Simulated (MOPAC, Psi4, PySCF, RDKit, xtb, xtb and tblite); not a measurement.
Two geometries of SMILES CC/C=C\OC (C₅H₁₀O), relaxed at GFN2-xTB with one dihedral held; other torsions can differ between them too.

Structure A

```
16

C     -2.5489     0.3088    -0.1214
C     -1.3030    -0.3641    -0.6957
C     -0.4036    -0.8629     0.3916
C      0.8595    -0.4924     0.5521
O      1.4860     0.3868    -0.2860
C      2.8250     0.6695     0.0294
H     -3.1984     0.6546    -0.9224
H     -2.2685     1.1634     0.4900
H     -3.1075    -0.3889     0.4993
H     -1.6114    -1.2060    -1.3232
H     -0.7504     0.3412    -1.3161
H     -0.8288    -1.5608     1.0963
H      1.4651    -0.8809     1.3641
H      3.1769     1.3731    -0.7234
H      3.4442    -0.2341    -0.0035
H      2.9157     1.1269     1.0213
```

Structure B

```
16

C      2.4992     0.3355    -0.1084
C      1.3237    -0.4390    -0.7033
C      0.3983    -0.9255     0.3662
C     -0.8496    -0.5108     0.5246
O     -1.4589     0.3963    -0.3064
C     -2.6085    -0.1053    -0.9453
H      3.1686     0.6730    -0.8962
H      2.1378     1.2045     0.4362
H      3.0624    -0.2926     0.5789
H      1.7079    -1.2987    -1.2605
H      0.7705     0.2033    -1.3891
H      0.8138    -1.6079     1.0933
H     -1.4902    -0.9121     1.3088
H     -3.0517     0.7277    -1.4882
H     -2.3525    -0.9065    -1.6478
H     -3.3319    -0.4928    -0.2169
```

Q: Which is lower in energy at the level wB97X-D/def2-TZVP // GFN2-xTB (Psi4), and by how much?

A: A is lower, by 5.91 kJ/mol (dihedral C3–C4–O5–C6: 180° in A, 120° in B).

E(B) − E(A) in kJ/mol at the other levels, on the same two geometries: GFN2-xTB (xtb and tblite) 9.45; MMFF94 // GFN2-xTB (RDKit) 6.04; PBE0/def2-TZVP // GFN2-xTB (Psi4) 7.23; PBE0-D3(BJ)/def2-TZVP // GFN2-xTB (Psi4) 6.57; PBE/def2-TZVP // GFN2-xTB (Psi4) 8.29; PBE-D3(BJ)/def2-TZVP // GFN2-xTB (Psi4) 7.62; UFF // GFN2-xTB (RDKit) 29.72; PM6, restricted, heats of formation // GFN2-xTB (MOPAC) 7.74; PM7, restricted, heats of formation // GFN2-xTB (MOPAC) 6.49; GFN1-xTB // GFN2-xTB (xtb) 7.91; restricted B3LYP/6-31G*, spherical d, density fitting // GFN2-xTB (PySCF) 5.29; restricted LDA (SVWN5)/6-31G*, spherical d, density fitting // GFN2-xTB (PySCF) 7.02; restricted MP2 (frozen core)/6-31G*, spherical d // GFN2-xTB (PySCF) 2.98; restricted Hartree-Fock/6-31G*, spherical d, density fitting // GFN2-xTB (PySCF) 2.82.
